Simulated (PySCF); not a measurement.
PySCF input:

```python
from pyscf import gto, scf, dft

mol = gto.M(
    atom='''
    P    -1.02027206   -0.47127800   -0.05348212
    P     1.02027508    0.47110689    0.05491295
    H    -1.51764144    0.25666815    1.06041507
    H    -1.51478581    0.48948324   -0.97567300
    H     1.52191029   -0.49872576    0.96366793
    H     1.51047169   -0.24485897   -1.06987245
    ''',
    basis='def2-tzvpd',
    charge=0,
    spin=0,
    verbose=4,
)

mf = dft.RKS(mol, xc='m062x').density_fit(auxbasis='def2-universal-jkfit')
mf.grids.level = 4
mf.conv_tol = 1e-9
mf.max_cycle = 100
mf.max_memory = 1500
mf.kernel()
if not mf.converged:
    mf = mf.newton()
    mf.kernel(mf.make_rdm1())
mf.analyze()
```

What final total energy does it print?

-685.06881 Eh (M06-2X/def2-TZVPD).
